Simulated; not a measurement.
Relaxation of [HfCl3(OH)]+ (intended: bonds Hf1–Cl2, Hf1–Cl3, Hf1–Cl4, Hf1–O5, O5–H6; every atom displaced at random, sigma 0.20 A). Method: PBE0/def2-TZVP with def2 ECPs, unrestricted.

Input:
```yaml
crystal:
  periodic: [false, false, false]
  atoms:
    - { symbol: Hf, position_ang: [0.3909, -0.1889, 0.1558] }
    - { symbol: Cl, position_ang: [2.5265, 1.1098, -0.614] }
    - { symbol: Cl, position_ang: [0.6963, -0.7664, 1.7966] }
    - { symbol: Cl, position_ang: [-0.3091, -1.7962, -1.459] }
    - { symbol: O, position_ang: [-1.3238, 1.059, -0.0584] }
    - { symbol: H, position_ang: [-1.9807, 0.5827, 0.1791] }
basis:
  gaussian: { orbitals: def2-TZVP }
hamiltonian:
  xc: pbe0
total_charge: 1
magnetization:
  spin_polarized: true
  initial_magnetization: 1
relax:
  f_tol: 0.004
  max_steps: 150
  escape_saddle: false
```

Output:

```
[...]
reference -40922.84141310 eV, -1503.8866834331 hartree; 36, 35 occupied and 152, 153 virtual orbitals, 1392 factors
relax step   6: F+E_penalty+E_count = -40922.84137877 eV  Δ(F+E_penalty+E_count) = -1.792e-1 eV  max|allowed force component| = 2.066e0 eV/Å  Δτ_max = 0.1939 Å  (84 SCF iters, accepted)
these checks for a lower state are left out or cut short: starts, cluster_reference, orbital_swaps, neighbouring_geometries, increment
integrals: 0.14 GiB planned
1392 factors; their error is unknown
mean field: 1.79 GiB planned
mean field -40922.98465211 eV, -1503.8919473698 hartree, gradient 2.1e-5 eV, S^2 0.762063; 0 other end points of the search recorded, 0 dependent functions left out
the calculation of the forces begins
reference -40922.98468649 eV, -1503.8919486333 hartree; 36, 35 occupied and 152, 153 virtual orbitals, 1392 factors
relax step   7: F+E_penalty+E_count = -40922.98465211 eV  Δ(F+E_penalty+E_count) = -1.433e-1 eV  max|allowed force component| = 8.305e-1 eV/Å  Δτ_max = 0.1947 Å  (80 SCF iters, accepted)
these checks for a lower state are left out or cut short: starts, cluster_reference, orbital_swaps, neighbouring_geometries, increment
integrals: 0.14 GiB planned
1392 factors; their error is unknown
mean field: 1.80 GiB planned
mean field evaluation 160: about -40922.7718 eV, gradient 3.2e1 eV
mean field -40923.12825454 eV, -1503.8972246616 hartree, gradient 3.1e-5 eV, S^2 0.760162; 0 other end points of the search recorded, 0 dependent functions left out
the calculation of the forces begins
reference -40923.12828884 eV, -1503.8972259224 hartree; 36, 35 occupied and 152, 153 virtual orbitals, 1392 factors
relax step   8: F+E_penalty+E_count = -40923.12825454 eV  Δ(F+E_penalty+E_count) = -1.436e-1 eV  max|allowed force component| = 4.308e-1 eV/Å  Δτ_max = 0.1957 Å  (53 SCF iters, accepted)
these checks for a lower state are left out or cut short: starts, cluster_reference, orbital_swaps, neighbouring_geometries, increment
integrals: 0.14 GiB planned
1392 factors; their error is unknown
mean field: 1.78 GiB planned
mean field -40923.14068793 eV, -1503.8976815802 hartree, gradient 1.7e-5 eV, S^2 0.757688; 0 other end points of the search recorded, 0 dependent functions left out
the calculation of the forces begins
reference -40923.14072220 eV, -1503.8976828397 hartree; 36, 35 occupied and 152, 153 virtual orbitals, 1392 factors
relax step   9: F+E_penalty+E_count = -40923.14068793 eV  Δ(F+E_penalty+E_count) = -1.243e-2 eV  max|allowed force component| = 4.055e-1 eV/Å  Δτ_max = 0.1965 Å  (43 SCF iters, accepted)
these checks for a lower state are left out or cut short: starts, cluster_reference, orbital_swaps, neighbouring_geometries, increment
integrals: 0.14 GiB planned
1392 factors; their error is unknown
mean field: 1.77 GiB planned
mean field -40923.12797742 eV, -1503.8972144777 hartree, gradient 2.7e-5 eV, S^2 0.758958; 0 other end points of the search recorded, 0 dependent functions left out
the calculation of the forces begins
reference -40923.12801168 eV, -1503.8972157369 hartree; 36, 35 occupied and 152, 153 virtual orbitals, 1392 factors
relax step  10: F+E_penalty+E_count = -40923.12797742 eV  Δ(F+E_penalty+E_count) = +1.271e-2 eV  max|allowed force component| = 1.037e0 eV/Å  Δτ_max = 0.1999 Å  (50 SCF iters, rejected (line search))
these checks for a lower state are left out or cut short: starts, cluster_reference, orbital_swaps, neighbouring_geometries, increment
integrals: 0.14 GiB planned
1392 factors; their error is unknown
mean field: 1.77 GiB planned
mean field -40923.16687745 eV, -1503.8986440275 hartree, gradient 1.9e-5 eV, S^2 0.758552; 0 other end points of the search recorded, 0 dependent functions left out
the calculation of the forces begins
reference -40923.16691176 eV, -1503.8986452883 hartree; 36, 35 occupied and 152, 153 virtual orbitals, 1392 factors
relax step  11: F+E_penalty+E_count = -40923.16687745 eV  Δ(F+E_penalty+E_count) = -2.619e-2 eV  max|allowed force component| = 3.412e-1 eV/Å  Δτ_max = 0.0826 Å  (48 SCF iters, accepted)
these checks for a lower state are left out or cut short: starts, cluster_reference, orbital_swaps, neighbouring_geometries, increment
integrals: 0.14 GiB planned
1392 factors; their error is unknown
mean field: 1.78 GiB planned
mean field evaluation 192: about -40922.9914 eV, gradient 1.8e1 eV
mean field -40923.17305534 eV, -1503.8988710606 hartree, gradient 2.5e-5 eV, S^2 0.758670; 0 other end points of the search recorded, 0 dependent functions left out
the calculation of the forces begins
reference -40923.17308959 eV, -1503.8988723195 hartree; 36, 35 occupied and 152, 153 virtual orbitals, 1392 factors
relax step  12: F+E_penalty+E_count = -40923.17305534 eV  Δ(F+E_penalty+E_count) = -6.178e-3 eV  max|allowed force component| = 3.895e-1 eV/Å  Δτ_max = 0.0550 Å  (43 SCF iters, accepted)
these checks for a lower state are left out or cut short: starts, cluster_reference, orbital_swaps, neighbouring_geometries, increment
integrals: 0.14 GiB planned
1392 factors; their error is unknown
mean field: 1.77 GiB planned
mean field -40923.17701447 eV, -1503.8990165562 hartree, gradient 1.7e-5 eV, S^2 0.758703; 0 other end points of the search recorded, 0 dependent functions left out
the calculation of the forces begins
reference -40923.17704878 eV, -1503.8990178169 hartree; 36, 35 occupied and 152, 153 virtual orbitals, 1392 factors
relax step  13: F+E_penalty+E_count = -40923.17701447 eV  Δ(F+E_penalty+E_count) = -3.959e-3 eV  max|allowed force component| = 1.330e-1 eV/Å  Δτ_max = 0.0203 Å  (44 SCF iters, accepted)
these checks for a lower state are left out or cut short: starts, cluster_reference, orbital_swaps, neighbouring_geometries, increment
integrals: 0.14 GiB planned
1392 factors; their error is unknown
mean field: 1.77 GiB planned
mean field -40923.17735952 eV, -1503.8990292366 hartree, gradient 1.8e-5 eV, S^2 0.758702; 0 other end points of the search recorded, 0 dependent functions left out
the calculation of the forces begins
reference -40923.17739382 eV, -1503.8990304970 hartree; 36, 35 occupied and 152, 153 virtual orbitals, 1392 factors
relax step  14: F+E_penalty+E_count = -40923.17735952 eV  Δ(F+E_penalty+E_count) = -3.451e-4 eV  max|allowed force component| = 6.713e-3 eV/Å  Δτ_max = 0.0072 Å  (44 SCF iters, accepted)
these checks for a lower state are left out or cut short: starts, cluster_reference, orbital_swaps, neighbouring_geometries, increment
integrals: 0.14 GiB planned
1392 factors; their error is unknown
mean field: 1.77 GiB planned
mean field -40923.17737665 eV, -1503.8990298660 hartree, gradient 2.4e-5 eV, S^2 0.758704; 0 other end points of the search recorded, 0 dependent functions left out
the calculation of the forces begins
reference -40923.17741095 eV, -1503.8990311264 hartree; 36, 35 occupied and 152, 153 virtual orbitals, 1392 factors
relax step  15: F+E_penalty+E_count = -40923.17737665 eV  Δ(F+E_penalty+E_count) = -1.713e-5 eV  max|allowed force component| = 4.202e-3 eV/Å  Δτ_max = 0.0021 Å  (43 SCF iters, accepted)
these checks for a lower state are left out or cut short: starts, cluster_reference, orbital_swaps, neighbouring_geometries, increment
integrals: 0.14 GiB planned
1392 factors; their error is unknown
mean field: 1.77 GiB planned
mean field evaluation 224: about -40923.1774 eV, gradient 6.5e-5 eV
mean field -40923.17737823 eV, -1503.8990299239 hartree, gradient 6.5e-5 eV, S^2 0.758705; 0 other end points of the search recorded, 0 dependent functions left out
the calculation of the forces begins
reference -40923.17741252 eV, -1503.8990311843 hartree; 36, 35 occupied and 152, 153 virtual orbitals, 1392 factors
relax step  16: F+E_penalty+E_count = -40923.17737823 eV  Δ(F+E_penalty+E_count) = -1.575e-6 eV  max|allowed force component| = 4.989e-4 eV/Å  Δτ_max = 0.0006 Å  (30 SCF iters, accepted)
integrals: 0.14 GiB planned
1392 factors; their error is unknown
mean field: 1.77 GiB planned
mean field -40923.17737823 eV, -1503.8990299239 hartree, gradient 6.5e-5 eV, S^2 0.758705; 3 other end points of the search recorded, 0 dependent functions left out
the calculation of the forces begins
reference -40923.17741252 eV, -1503.8990311843 hartree; 36, 35 occupied and 152, 153 virtual orbitals, 1392 factors
Total energy: -40923.17741252 eV, -1503.8990311843 hartree
Atom 0 at     0.192626    -0.182242     0.209843 Å, force     0.000329    -0.000051    -0.000499 eV/Å
Atom 1 at     2.046246     0.665970    -1.096055 Å, force    -0.000256    -0.000062     0.000220 eV/Å
Atom 2 at     0.685519    -1.073561     2.256580 Å, force    -0.000040     0.000018    -0.000034 eV/Å
Atom 3 at     0.608370    -1.575810    -1.725528 Å, force    -0.000122     0.000159     0.000308 eV/Å
Atom 4 at    -1.358811     0.830822     0.144595 Å, force     0.000278    -0.000154    -0.000047 eV/Å
Atom 5 at    -2.173849     1.334820     0.210665 Å, force    -0.000187     0.000089     0.000053 eV/Å
Dipole moment:    -0.361343     0.290934    -0.210118 e Å
```

Vibrations at the relaxed geometry, end of the output:

```
mean field -40923.17738627 eV, -1503.8990302194 hartree, gradient 1.7e-6 eV, S^2 0.758706; 0 other end points of the search recorded, 0 dependent functions left out
the calculation of the forces begins
reference -40923.17742059 eV, -1503.8990314808 hartree; 36, 35 occupied and 152, 153 virtual orbitals, 1392 factors
Total energy: -40923.17742292 eV, -1503.8990315665 hartree
Atom 0 at     0.192626    -0.182242     0.209843 Å, force     0.000545    -0.000328    -0.000638 eV/Å
Atom 1 at     2.046246     0.665970    -1.096055 Å, force    -0.000366     0.000004     0.000217 eV/Å
Atom 2 at     0.685519    -1.073561     2.256580 Å, force    -0.000146     0.000113     0.000190 eV/Å
Atom 3 at     0.608370    -1.575810    -1.725528 Å, force    -0.000153     0.000204     0.000182 eV/Å
Atom 4 at    -1.358812     0.830822     0.144595 Å, force     0.000301    -0.000083    -0.000005 eV/Å
Atom 5 at    -2.173849     1.334820     0.210665 Å, force    -0.000181     0.000090     0.000053 eV/Å
Dipole moment:    -0.361342     0.290933    -0.210118 e Å
Vibrations: 55.35 81.49 92.05 138.93 159.80 278.28 354.20 371.59 426.55 480.29 792.64 3896.16 cm⁻¹, zero-point energy 0.441838 eV
```

Outcome: the intended bonds are there; minimum. Spin–orbit coupling is left out, which matters for heavy atoms. The multiplicity was held at 2; other spin states were not compared, and one may lie lower. <S²> = 0.76. Bonds are judged by distance (1.2 times the sum of covalent radii, 1.32 for bridging hydrogen, 1.5 where pieces are held stiffly; atoms across a flat four-ring of two O, N, S or halogen bridges, and doubly bridged s-block atoms, are not joined).
